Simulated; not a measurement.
A short molecular-dynamics run on CH₇BSSi (`B[SiH](C)S`).

```yaml
crystal:
  periodic: [false, false, false]
  atoms:
    - {symbol: B, position_ang: [-0.621743, 1.868014, -0.334062]}
    - {symbol: Si, position_ang: [0.104290, 0.001795, -0.484275]}
    - {symbol: C, position_ang: [0.678997, -0.728138, 1.142777]}
    - {symbol: S, position_ang: [-1.420817, -1.213530, -1.387359]}
    - {symbol: H, position_ang: [-1.582559, 2.239060, -0.940611]}
    - {symbol: H, position_ang: [-0.062415, 2.669499, 0.357848]}
    - {symbol: H, position_ang: [1.284150, 0.094375, -1.401052]}
    - {symbol: H, position_ang: [-0.148572, -0.802337, 1.850996]}
    - {symbol: H, position_ang: [1.090608, -1.729147, 0.994966]}
    - {symbol: H, position_ang: [1.458466, -0.099721, 1.582038]}
    - {symbol: H, position_ang: [-0.715005, -2.357069, -1.360567]}
basis:
  gaussian: {orbitals: def2-SVP}
hamiltonian: {xc: {name: revPBE}, dispersion: d4}
md: {timestep: 1 fs, n_steps: 30, ensemble: nvt_nose_hoover, temperature: 700, initial_velocities: maxwell_boltzmann, seed: 969}
```

```sh
$ dft run in.yaml --threads 2 --pin off --events-out ev --progress --plain --max-ram 4352MiB
```

```tsv
step	time (fs)	potential energy (eV)	kinetic (eV)	T (K)	conserved (eV)
0	0.0	-20529.5267	0.8143	700	-20528.7124
1	1.0	-20529.4358	0.7317	629	-20528.7042
2	2.0	-20529.2605	0.5664	487	-20528.6941
3	3.0	-20529.1439	0.4502	387	-20528.6938
4	4.0	-20529.0991	0.4019	345	-20528.6973
5	5.0	-20529.0753	0.3772	324	-20528.6984
6	6.0	-20529.0496	0.3512	302	-20528.6988
7	7.0	-20529.0146	0.3158	271	-20528.6993
8	8.0	-20528.9720	0.2765	238	-20528.6962
9	9.0	-20528.9742	0.2824	243	-20528.6927
10	10.0	-20529.0661	0.3685	317	-20528.6988
11	11.0	-20529.1641	0.4601	395	-20528.7057
12	12.0	-20529.1728	0.4722	406	-20528.7027
13	13.0	-20529.1278	0.4331	372	-20528.6974
14	14.0	-20529.1034	0.4096	352	-20528.6969
15	15.0	-20529.1107	0.4167	358	-20528.6977
16	16.0	-20529.1349	0.4406	379	-20528.6987
17	17.0	-20529.1553	0.4593	395	-20528.7011
18	18.0	-20529.1376	0.4414	379	-20528.7020
19	19.0	-20529.0762	0.3855	331	-20528.6973
20	20.0	-20529.0453	0.3596	309	-20528.6929
21	21.0	-20529.1001	0.4079	351	-20528.7002
22	22.0	-20529.1473	0.4520	389	-20528.7042
23	23.0	-20529.1342	0.4479	385	-20528.6961
24	24.0	-20529.1630	0.4799	413	-20528.6940
25	25.0	-20529.2606	0.5701	490	-20528.7027
26	26.0	-20529.3088	0.6161	530	-20528.7062
27	27.0	-20529.2503	0.5642	485	-20528.7012
28	28.0	-20529.1516	0.4718	406	-20528.6961
29	29.0	-20529.0878	0.4096	352	-20528.6956
30	30.0	-20529.0743	0.3969	341	-20528.6959
```

Velocities are drawn at the set temperature; a run this short doesn't reach equilibrium.

Frames (Å, forces in eV/Å):

```xyz
11
time=0.0 fs
B    -0.622    1.868   -0.334    0.106   -0.347   -0.015
Si    0.104    0.002   -0.484   -0.060    0.264   -0.055
C     0.679   -0.728    1.143   -0.026    0.064   -0.101
S    -1.421   -1.214   -1.387   -0.611    0.173   -0.190
H    -1.583    2.239   -0.941   -0.403    0.152   -0.263
H    -0.062    2.669    0.358    0.244    0.332    0.293
H     1.284    0.094   -1.401    0.296    0.040   -0.188
H    -0.149   -0.802    1.851   -0.430   -0.038    0.356
H     1.091   -1.729    0.995    0.214   -0.519   -0.076
H     1.458   -0.100    1.582    0.402    0.316    0.229
H    -0.715   -2.357   -1.361    0.267   -0.435    0.011
11
time=2.0 fs
B    -0.619    1.854   -0.327   -1.526   -0.290   -1.641
Si    0.094    0.007   -0.492    1.078   -0.131   -0.206
C     0.682   -0.720    1.143   -0.082   -3.189   -0.883
S    -1.413   -1.208   -1.381   -0.882    0.026   -0.307
H    -1.594    2.277   -1.009    0.610   -0.434    0.489
H    -0.100    2.664    0.307    0.834    1.102    1.084
H     1.326    0.070   -1.445   -0.436    0.106    0.376
H    -0.120   -0.870    1.854   -0.915    0.225    0.551
H     1.089   -1.827    1.059   -0.468    1.682   -0.299
H     1.447   -0.180    1.626    1.483    1.248    0.793
H    -0.735   -2.371   -1.383    0.304   -0.346    0.043
11
time=4.0 fs
B    -0.622    1.840   -0.326   -1.569    0.784   -1.720
Si    0.085    0.011   -0.500    1.876   -0.486   -0.089
C     0.684   -0.722    1.140    0.447   -3.140    0.736
S    -1.407   -1.203   -1.374   -0.926   -0.528   -0.437
H    -1.585    2.299   -1.059    0.889   -0.708    0.809
H    -0.107    2.696    0.295    0.537    0.549    0.775
H     1.351    0.051   -1.476   -0.809    0.185    0.656
H    -0.124   -0.929    1.875   -0.353    0.623   -0.087
H     1.071   -1.864    1.112   -0.439    2.048   -0.662
H     1.486   -0.218    1.696    0.234    0.542   -0.061
H    -0.744   -2.397   -1.405    0.113    0.131    0.079
11
time=6.0 fs
B    -0.630    1.829   -0.330   -0.613    2.054   -0.848
Si    0.079    0.016   -0.508    2.301   -0.733    0.328
C     0.688   -0.733    1.140    0.616   -1.531    2.261
S    -1.401   -1.198   -1.368   -0.988   -1.031   -0.574
H    -1.542    2.294   -1.080    0.519   -0.612    0.636
H    -0.095    2.749    0.312   -0.122   -0.623    0.023
H     1.347    0.038   -1.482   -0.815    0.245    0.651
H    -0.142   -0.964    1.893    0.206    0.959   -0.624
H     1.038   -1.827    1.139    0.060    0.877   -0.920
H     1.534   -0.234    1.763   -1.118   -0.138   -1.051
H    -0.749   -2.418   -1.423   -0.045    0.533    0.117
11
time=8.0 fs
B    -0.640    1.824   -0.337    0.660    2.244    0.230
Si    0.076    0.019   -0.515    2.287   -0.825    1.017
C     0.693   -0.750    1.147   -0.265    1.379    2.246
S    -1.397   -1.195   -1.363   -1.188   -1.165   -0.679
H    -1.482    2.268   -1.078   -0.439   -0.125   -0.086
H    -0.087    2.779    0.330   -0.482   -1.224   -0.376
H     1.312    0.034   -1.464   -0.452    0.277    0.361
H    -0.153   -0.963    1.889    0.256    0.953   -0.610
H     1.007   -1.761    1.132    0.952   -1.886   -1.007
H     1.542   -0.254    1.793   -1.305   -0.188   -1.231
H    -0.755   -2.420   -1.437   -0.024    0.559    0.134
11
time=10.0 fs
B    -0.648    1.827   -0.344    1.612    1.533    1.005
Si    0.075    0.021   -0.522    1.752   -0.761    1.861
C     0.698   -0.762    1.161   -0.931    1.643    0.753
S    -1.394   -1.193   -1.359   -1.496   -0.885   -0.718
H    -1.438    2.236   -1.080   -1.395    0.421   -0.915
H    -0.096    2.763    0.335   -0.479   -1.096   -0.341
H     1.261    0.041   -1.433    0.290    0.282   -0.215
H    -0.155   -0.927    1.863   -0.158    0.554   -0.142
H     1.011   -1.761    1.087    0.932   -2.216   -0.867
H     1.503   -0.280    1.777   -0.302    0.332   -0.538
H    -0.762   -2.401   -1.445    0.175    0.191    0.116
11
time=12.0 fs
B    -0.650    1.836   -0.348    0.956    0.647    0.243
Si    0.078    0.022   -0.525    1.037   -0.617    2.530
C     0.700   -0.770    1.177   -1.096   -1.533   -1.858
S    -1.393   -1.192   -1.355   -1.758   -0.443   -0.696
H    -1.444    2.219   -1.113   -1.096    0.354   -0.651
H    -0.123    2.708    0.328   -0.093   -0.237    0.178
H     1.220    0.059   -1.410    1.043    0.272   -0.794
H    -0.164   -0.870    1.831   -0.677    0.000    0.397
H     1.048   -1.837    1.010   -0.173    0.662   -0.109
H     1.455   -0.292    1.742    1.437    1.196    0.684
H    -0.761   -2.376   -1.450    0.419   -0.301    0.075
11
time=14.0 fs
B    -0.650    1.847   -0.350   -0.697   -0.322   -1.548
Si    0.081    0.022   -0.525    0.905   -0.432    2.478
C     0.699   -0.782    1.187   -0.508   -2.151   -2.435
S    -1.394   -1.192   -1.352   -1.725   -0.330   -0.669
H    -1.491    2.215   -1.170    0.019   -0.024    0.372
H    -0.153    2.645    0.329    0.498    0.983    1.008
H     1.218    0.087   -1.417    1.052    0.230   -0.792
H    -0.197   -0.812    1.813   -0.397   -0.377    0.362
H     1.080   -1.892    0.928   -0.788    2.035    0.676
H     1.456   -0.262    1.730    1.190    0.813    0.495
H    -0.746   -2.361   -1.451    0.451   -0.424    0.053
11
time=16.0 fs
B    -0.651    1.858   -0.358   -1.329   -0.478   -2.082
Si    0.086    0.021   -0.522    1.394   -0.172    1.761
C     0.696   -0.800    1.190    0.316   -0.191   -1.221
S    -1.397   -1.192   -1.351   -1.319   -0.682   -0.661
H    -1.537    2.211   -1.213    0.743   -0.168    0.993
H    -0.165    2.616    0.366    0.462    1.137    1.001
H     1.255    0.124   -1.451    0.315    0.118   -0.197
H    -0.243   -0.768    1.808    0.535   -0.613   -0.091
H     1.083   -1.873    0.872   -0.773    1.662    1.010
H     1.499   -0.203    1.734   -0.523   -0.556   -0.578
H    -0.713   -2.361   -1.450    0.179   -0.057    0.067
11
time=18.0 fs
B    -0.657    1.866   -0.374   -0.671    0.219   -0.863
Si    0.093    0.020   -0.517    1.782    0.127    0.993
C     0.693   -0.819    1.189   -0.094    2.810   -0.177
S    -1.401   -1.192   -1.349   -0.782   -1.066   -0.636
H    -1.557    2.201   -1.221    0.821   -0.064    0.971
H    -0.162    2.628    0.439   -0.223    0.175   -0.116
H     1.303    0.165   -1.494   -0.409   -0.035    0.404
H    -0.270   -0.748    1.800    1.044   -0.743   -0.313
H     1.058   -1.795    0.852   -0.023   -0.556    0.574
H     1.525   -0.163    1.718   -1.275   -1.235   -0.918
H    -0.674   -2.363   -1.447   -0.171    0.368    0.081
11
time=20.0 fs
B    -0.666    1.876   -0.392    0.403    0.430    0.778
Si    0.103    0.020   -0.510    1.721    0.390    0.449
C     0.691   -0.829    1.187   -0.903    4.922    0.005
S    -1.407   -1.194   -1.349   -0.376   -1.109   -0.562
H    -1.547    2.188   -1.192    0.255    0.230    0.346
H    -0.166    2.648    0.508   -0.674   -0.519   -1.047
H     1.337    0.205   -1.522   -0.756   -0.175    0.720
H    -0.259   -0.755    1.781    0.622   -0.688   -0.014
H     1.033   -1.740    0.853    0.893   -3.019   -0.253
H     1.504   -0.168    1.669   -0.833   -0.940   -0.489
H    -0.641   -2.351   -1.441   -0.352    0.478    0.067
11
time=22.0 fs
B    -0.673    1.886   -0.407    1.444   -0.024    2.095
Si    0.115    0.020   -0.502    1.264    0.562    0.093
C     0.685   -0.825    1.185   -0.693    1.341   -2.345
S    -1.413   -1.198   -1.349   -0.212   -0.738   -0.440
H    -1.529    2.185   -1.151   -0.703    0.592   -0.607
H    -0.195    2.649    0.539   -0.695   -0.622   -1.306
H     1.343    0.239   -1.523   -0.758   -0.281    0.768
H    -0.227   -0.788    1.763   -0.547   -0.484    0.725
H     1.037   -1.788    0.848    0.215   -1.019    0.320
H     1.455   -0.207    1.603    0.955    0.471    0.676
H    -0.621   -2.323   -1.432   -0.270    0.202    0.023
11
time=24.0 fs
B    -0.675    1.897   -0.415    1.364   -0.637    2.039
Si    0.128    0.021   -0.494    0.470    0.625   -0.089
C     0.678   -0.816    1.175   -0.593   -2.037   -3.515
S    -1.420   -1.202   -1.350   -0.240   -0.124   -0.296
H    -1.535    2.204   -1.132   -0.912    0.613   -0.896
H    -0.250    2.627    0.522   -0.349   -0.192   -0.835
H     1.321    0.262   -1.495   -0.439   -0.334    0.551
H    -0.213   -0.841    1.771   -0.809   -0.267    0.904
H     1.050   -1.874    0.855   -0.508    1.391    0.816
H     1.442   -0.228    1.562    2.010    1.258    1.352
H    -0.611   -2.287   -1.422    0.006   -0.297   -0.031
11
time=26.0 fs
B    -0.672    1.905   -0.417   -0.162   -1.273    0.254
Si    0.142    0.022   -0.486   -0.649    0.595   -0.020
C     0.668   -0.813    1.155    0.463   -1.562   -1.277
S    -1.426   -1.207   -1.351   -0.195    0.320   -0.173
H    -1.573    2.244   -1.144    0.017    0.160   -0.256
H    -0.317    2.600    0.474    0.280    0.786    0.431
H     1.282    0.272   -1.447    0.242   -0.294    0.014
H    -0.226   -0.903    1.811    0.324    0.117    0.059
H     1.046   -1.912    0.892   -0.546    1.930    0.587
H     1.497   -0.208    1.568    0.030   -0.166    0.448
H    -0.600   -2.262   -1.413    0.196   -0.614   -0.065
11
time=28.0 fs
B    -0.670    1.909   -0.417   -1.372   -1.552   -1.194
Si    0.155    0.025   -0.479   -1.819    0.515    0.175
C     0.660   -0.814    1.131    0.921   -0.141    1.227
S    -1.433   -1.211   -1.353    0.175    0.280   -0.090
H    -1.611    2.292   -1.167    0.866   -0.313    0.322
H    -0.375    2.602    0.442    0.662    1.465    1.374
H     1.253    0.272   -1.398    1.042   -0.179   -0.651
H    -0.228   -0.960    1.854    1.051    0.583   -0.717
H     1.021   -1.880    0.950   -0.058    0.877   -0.028
H     1.554   -0.192    1.591   -1.499   -1.092   -0.356
H    -0.583   -2.259   -1.407    0.033   -0.441   -0.063
11
time=30.0 fs
B    -0.673    1.908   -0.421   -1.296   -0.538   -0.462
Si    0.166    0.028   -0.471   -2.318    0.481   -0.048
C     0.655   -0.816    1.110    0.570    1.769    2.497
S    -1.440   -1.215   -1.354    0.701   -0.019   -0.038
H    -1.618    2.327   -1.178    1.070   -0.552    0.428
H    -0.409    2.656    0.458    0.411    0.645    0.548
H     1.263    0.264   -1.373    1.235   -0.133   -0.832
H    -0.192   -0.996    1.871    0.743    0.863   -0.790
H     0.996   -1.818    1.007    0.833   -1.526   -0.712
H     1.558   -0.216    1.603   -1.624   -0.977   -0.548
H    -0.565   -2.272   -1.403   -0.325   -0.013   -0.042
```

Hardware: 2 threads of an Arm Neoverse N1 on a shared host. Wall time 83 s, peak host memory 0.43 GiB.
